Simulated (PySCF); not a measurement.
W(NCMe)(CO)5: computed shieldings and shifts

W(NCMe)(CO)5, C7H3NO5W, point group Cs.

Cartesian coordinates in Å; atom numbers follow the order of the lines, from 1:
```xyz
17

W    -0.0026    0.0028   -1.1922
N     0.0016   -0.0027    0.9852
C     0.0022   -0.0052    2.1415
C     0.0009   -0.0079    3.5886
H    -0.7306   -0.7384    3.9646
H    -0.2657    0.9895    3.9682
H     0.9980   -0.2771    3.9671
C    -0.0067    0.0057   -3.2011
O    -0.0090    0.0058   -4.3518
C     2.0618   -0.0093   -1.2134
O     3.2066   -0.0154   -1.2544
C    -2.0668    0.0162   -1.2068
O    -3.2118    0.0236   -1.2427
C     0.0098    2.0673   -1.2040
O     0.0156    3.2123   -1.2350
C    -0.0138   -2.0614   -1.2087
O    -0.0183   -3.2064   -1.2446
```

GIAO calculations in PySCF 2.14 on the PBE0-D3(BJ)/def2-SVP structure: isolated species, scalar relativity only through the core potential, equivalent atoms averaged; basis pcSseg-1 (def2-TZVP on W).

(1) Give the isotropic shieldings (ppm) with KT2, PBE0.

(2) And the chemical shifts, against references computed in the same way?

(3) Which part of the shielding of O9 depends on the functional?

Results:

(1) 
```tsv
atoms	environment	KT2	PBE0
O9	oxygen bonded to C	-62.2	-76.5
O11/O13/O15/O17	oxygen bonded to C	-55.0	-73.2
N2	nitrogen bonded to C, W	36.3	17.2
C8	carbon bonded to O, W	-11.5	-33.0
C10/C12/C14/C16	carbon bonded to O, W	-6.1	-27.8
C3	carbon bonded to C, N	67.8	56.9
C4	carbon bonded to C, 3 H	179.6	181.6
H5/H6/H7	hydrogen on a carbon bonded to C	29.04	29.16
HOMO–LUMO gap (eV)	–	2.95	4.48
```

(2) 
```
          atoms  nucleus, reference    KT2   PBE0
             O9       $^{17}$O, H2O  392.9  411.1
O11/O13/O15/O17       $^{17}$O, H2O  385.6  407.7
             N2       $^{15}$N, NH3  228.0  248.5
             C8       $^{13}$C, TMS  194.7  217.4
C10/C12/C14/C16       $^{13}$C, TMS  189.3  212.2
             C3       $^{13}$C, TMS  115.4  127.5
             C4       $^{13}$C, TMS    3.6    2.8
       H5/H6/H7        $^{1}$H, TMS   2.14   2.11
```

(3) Diamagnetic: KT2 401, PBE0 399 ppm; paramagnetic: KT2 -463, PBE0 -476 ppm. The diamagnetic part, set mainly by inner electrons, hardly moves; the paramagnetic part goes with low-lying magnetically allowed excitations and carries the spread.

W is described by an effective core potential, so it has no shielding of its own here; spin–orbit effects on the atoms bonded to it, which can be large, are absent, and the values of these neighbours are rough. Unscaled 17O shifts of doubly bonded oxygen tend to come out too high, by tens of ppm or more. Experimental scales use liquid or dissolved standards, which lie at an offset from isolated NH3 (liquid NH3: subtract about 20 ppm) and H2O (liquid H2O: subtract about 36 ppm). Unscaled 15N shifts of sp2 nitrogen often come out too high even then, by a few to some tens of ppm.

Wall times with 17 atoms in the input: KT2/pcSseg-1 W:def2-TZVP NMR shielding, 2.4 min; PBE0/pcSseg-1 W:def2-TZVP NMR shielding, 3.1 min. They ran on 2 threads of Intel Xeon at 2.5 GHz. This isn't a like-for-like benchmark. The hosts were shared, so the times are rough.
